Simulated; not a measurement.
C6H17ClN2OZr, SMILES `CC[N](CC)[Zr]([OH])([Cl])[N](C)C`, relaxed with RKS PBE0-D4/def2-TZVP in the Gaussian-basis code of the program from a GFN2-xTB geometry. The force threshold is 0.005 eV/Å; the program also tests the step.

Charge 0, multiplicity 1. Zr: def2 effective core potential.

Start:

```xyz
28

C    -0.831   -2.122   -0.412
C     0.520   -2.051    0.347
N     0.664   -0.813    1.101
C     0.085   -0.926    2.438
C    -0.366    0.449    2.956
Zr   -0.219    0.682    0.056
O    -2.111    0.857    0.081
Cl    0.392    2.866    0.639
N     0.449    0.595   -1.847
C    -0.312    1.498   -2.699
C     1.863    0.941   -1.885
H    -1.004   -3.128   -0.796
H    -1.655   -1.857    0.261
H    -0.812   -1.414   -1.255
H     0.604   -2.920    1.020
H     1.337   -2.116   -0.387
H     0.837   -1.342    3.137
H    -0.788   -1.608    2.451
H    -0.698    0.369    3.992
H     0.474    1.154    2.913
H    -1.207    0.825    2.347
H    -2.409    1.777    0.043
H    -0.193    2.562   -2.394
H    -1.376    1.225   -2.658
H     0.021    1.418   -3.747
H     2.044    2.007   -1.633
H     2.275    0.769   -2.894
H     2.414    0.305   -1.176
```

Question: By how much does the energy fall, and how many steps does the optimiser take? (An estimate is asked.)

Answer: Computed: 1.29 eV, in 30 steps, 3 of them rejected.

Question: Which bonds change most? (Estimate.)

Answer: the program gave: Zr6–Cl8 from 2.342 to 2.409 Å; Zr6–O7 from 1.899 to 1.931 Å; C1–C2 from 1.551 to 1.522 Å.

Question: Give the relaxed structure. (Best estimate.)

Answer: the program gave:
```xyz
28

C    -0.529   -2.612   -0.333
C     0.580   -1.704    0.177
N     0.108   -0.569    0.949
C    -0.280   -0.929    2.297
C    -0.741    0.264    3.111
Zr   -0.044    1.335    0.230
O    -1.835    2.053    0.300
Cl    1.590    2.721    1.332
N     0.455    1.219   -1.715
C    -0.336    1.488   -2.888
C     1.834    0.912   -2.013
H    -0.112   -3.450   -0.898
H    -1.123   -3.027    0.484
H    -1.201   -2.056   -0.992
H     1.283   -2.290    0.789
H     1.154   -1.342   -0.681
H     0.576   -1.400    2.805
H    -1.082   -1.681    2.286
H    -0.999   -0.041    4.126
H     0.043    1.024    3.190
H    -1.635    0.724    2.677
H    -2.703    2.191    0.669
H     0.075    2.327   -3.467
H    -1.360    1.741   -2.608
H    -0.372    0.615   -3.556
H     2.322    1.731   -2.558
H     1.926    0.000   -2.620
H     2.411    0.754   -1.093
```

Wall-clock time of a run on this molecule (28 atoms): PBE0-D4/def2-TZVP relaxation, 72 s. It ran on one NVIDIA H100 GPU, with 11 threads (processor not recorded). The program was a development build.
